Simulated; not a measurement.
Values are calculated unless marked as measured or tabulated.
Species: Ta4+. Configuration: [Xe] 4f14 5d1 (the NIST ground configuration). Code: a radial shooting solver on a logarithmic mesh with Libxc functionals. Model: Dirac Kohn-Sham, LDA (Slater exchange, Perdew-Wang correlation), spin-unpolarised, spherical densities, finite nucleus; open shells are shared between the two j in proportion to 2j + 1; Fermi nuclear charge, rms radius 5.3507 fm.

Radial electron density D(r) = 4 pi r^2 rho(r):

r (bohr),D(r) (e/bohr)
0.002652,30.20
0.003087,36.66
0.003594,44.04
0.00415,51.82
0.004831,60.70
0.005624,69.98
0.006548,79.20
0.007562,87.37
0.008803,94.73
0.01025,100.1
0.01193,102.8
0.01389,102.8
0.01604,100.4
0.01867,96.39
0.02174,92.64
0.02531,91.26
0.02923,93.87
0.03403,101.5
0.03961,112.9
0.04611,124.6
0.05368,132.1
0.062,131.8
0.07218,123.6
0.08403,111.7
0.09782,103.5
0.113,104.3
0.1315,113.0
0.1531,121.0
0.1782,117.6
0.2075,100.0
0.2396,78.36
0.279,63.37
0.3248,62.76
0.3781,70.06
0.4366,73.04
0.5083,65.68
0.5918,50.70
0.6889,35.59
0.802,25.06
0.9262,19.21
1.078,15.07
1.255,11.24
1.461,7.450
1.688,4.401
1.965,2.165
2.287,0.9124
2.663,0.3334
3.1,0.1063
3.58,0.03125
4.168,0.007006
4.852,0.001184
5.648,0.0001390

D(r) has 4 maxima, at r = 0.0128, 0.0572, 0.159, 0.426 bohr, and minima at 0.0249, 0.103, 0.302 bohr, inside which lie 2.02, 11.09, 29.89 electrons.

Time and hardware: the calculation behind this needed 0.2 s of wall time on one thread (processor not recorded).
